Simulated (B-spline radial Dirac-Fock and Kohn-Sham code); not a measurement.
No⁶⁺: scattering cross sections and density moments

System: No⁶⁺ in the configuration [Rn] 5f10.

The computed values come from a radial atomic solver: Dirac-Fock densities.

* Sum of ⟨r⟩: 43.80 bohr
* Sum of ⟨r²⟩: 38.17 bohr²
* Sum of ⟨1/r⟩: 954.25 per bohr
* Langevin diamagnetic susceptibility: -30.2 × 10⁻⁶ cm³/mol
* Lamb shielding (α²/3)Σ⟨1/r⟩: 16940 ppm

Coherent scattering is the Thomson cross section weighted by f₀², without anomalous dispersion; incoherent scattering is Klein-Nishina weighted by S. The Lamb formula is the non-relativistic shielding expression. Electron correlation is left out.

| hν (keV) | coherent (b) | incoherent (b) | incoherent per electron (b) |
| --- | --- | --- | --- |
| 2 | 5706 | 2.054 | 0.0214 |
| 8.0478 | 3211 | 12.23 | 0.127 |
| 10 | 2704 | 14.84 | 0.155 |
| 17.4793 | 1581 | 22.59 | 0.235 |
| 30 | 811.2 | 29.90 | 0.311 |
| 200 | 40.16 | 35.23 | 0.367 |
| 500 | 7.602 | 26.80 | 0.279 |
| 1000 | 2.041 | 19.97 | 0.208 |

Incoherent scattering overtakes coherent scattering between 200 and 500 keV.
